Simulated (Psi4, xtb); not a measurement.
Approach curve of the dimer CH3Cl ··· C3H6 (SMILES CCl and C1CC1). Monomers: optimised at B3LYP-D3(BJ) (def2-TZVP), held rigid. Orientation: a random orientation, not optimised. Only R, the distance of the centres of mass, is varied, so the lowest point isn't the relaxed dimer.

Geometry at R = 5.13 Å (first 5 atoms: monomer A):
```
14

C     -0.1538     0.0015    -0.0021
Cl     1.6404    -0.0164     0.0219
H     -0.4890    -0.5233    -0.8915
H     -0.5126    -0.4972     0.8932
H     -0.4850     1.0353    -0.0216
C     -1.5046     0.9896    -4.1456
C     -2.3884    -0.0190    -4.8251
C     -1.4350    -0.4589    -3.7491
H     -1.9632     1.6844    -3.4551
H     -0.6787     1.4031    -4.7083
H     -3.4450    -0.0066    -4.5944
H     -2.1605    -0.2879    -5.8476
H     -1.8465    -0.7441    -2.7904
H     -0.5620    -1.0255    -4.0437
```

Levels: HF/aug-cc-pVDZ, counterpoise-corrected (Psi4); GFN1-xTB (xtb); SAPT0/jun-cc-pVDZ, frozen core (Psi4).

Interaction energies in kcal/mol:

| R / Å | HF/aug-cc-pVDZ | GFN1-xTB |
|---|---|---|
| 4.50 | 4.53 | 1.60 |
| 4.72 | 2.17 | 0.13 |
| 4.92 | 1.09 | -0.40 |
| 5.13 | 0.51 | -0.56 |
| 5.34 | 0.23 | -0.55 |
| 5.51 | 0.11 | -0.49 |
| 5.87 | 0.01 | -0.36 |
| 6.12 | -0.01 | -0.28 |
| 6.64 | -0.02 | -0.17 |
| 7.35 | -0.01 | -0.08 |
| 8.33 | -0.01 | -0.04 |
| 9.63 | 0.00 | -0.01 |

Question: What does SAPT0/jun-cc-pVDZ give at the same points?

Answer: 4.50: 2.00; 4.72: 0.49; 4.92: -0.09; 5.13: -0.32; 5.34: -0.37; 5.51: -0.36; 5.87: -0.28; 6.12: -0.22; 6.64: -0.13; 7.35: -0.07; 8.33: -0.03; 9.63: -0.01 (kcal/mol).
